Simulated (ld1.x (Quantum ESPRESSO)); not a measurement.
**Rn (Z = 86): one change to a TM potential, before and after**

radon, norm-conserving Troullier–Martins (Kleinman–Bylander form), made with ld1.x (Quantum ESPRESSO) 7.5 (PBEsol, fully relativistic). Core [Xe] 4f14 5d10, reference 6s2 6p6. Waves: 6s (bound): rc 1.25 bohr; 6p (bound): rc 2.00 bohr; 6d channel at 0.25 Ry: rc 1.55 bohr. Local part: all-electron potential smoothed inside 1.40 bohr (lloc = -1). Core correction: a·sin(br)/r model core inside 1.10 bohr.

Open shells are filled in proportion to 2j + 1 (rel_dist='average').

Change: all radii but the core radius scaled by about 1.10 (s 1.38, p 2.20, d 1.72 bohr); local potential all-electron potential smoothed inside 1.54 bohr (lloc = -1).

Cutoffs: the cutoffs (Ry, on a coarse ladder) from which the occupation-weighted sum of valence levels, in a spherical-Bessel basis at the reference potential, stays within 10 and 1 mRy of its value at 400 Ry; they do not see the model core or the augmentation charge, which bear on the density cutoff. Errors are all-electron minus pseudo energies relative to the spin-unpolarised reference configuration.

How do hardness, ghosts and transferability respond?

The potential gets softer (140 Ry and 260 Ry → 70 Ry and 180 Ry); both files keep a bound ghost (d, p, s); the number of tests that count goes from 5 to 2. A larger radius leaves more room for a smooth pseudo-wave, so fewer plane waves are needed.

```csv
quantity,base,changed
"cutoff, loose",140 Ry,70 Ry
"cutoff, tight",260 Ry,180 Ry
loose cutoff by channel (10 mRy a level),"s 140 Ry, p 35 Ry","s 45 Ry, p 15 Ry"
bound ghosts,"s, d3/2, d5/2, p3/2, p1/2","d3/2, d5/2, s, p3/2, p1/2"
"tests counted (converged, no solver errors)",5 of 6,2 of 6
"error for 6s2 6p5, meV [ΔE 12.04 eV]",-5.4,+17
"error for 6s2 6p5.5, meV [ΔE 4.99 eV]",-1.1,+3.4
```

Base: Tests not counted: 6s2 6p2 (pseudo-atom not self-consistent, printed error +38.0 eV). Changed file: Tests not counted: 6s2 6p4 (solver errors, printed error -199 eV); 6s2 6p3 (solver errors, printed error -37.1 eV); 6s1 6p6 (solver errors, printed error -347 eV); 6s2 6p2 (solver errors, printed error -150 eV). A true bound ghost makes a file unfit for plane-wave use even where its test errors are small: the radial tests pick states by their node count and pass the ghost by. Where a test does run into it, the solver fails or the error is huge.

Run times: of two timed runs behind this, the shorter took 2.3 s of wall time and the longer 2.8 s, on one thread (processor not recorded).
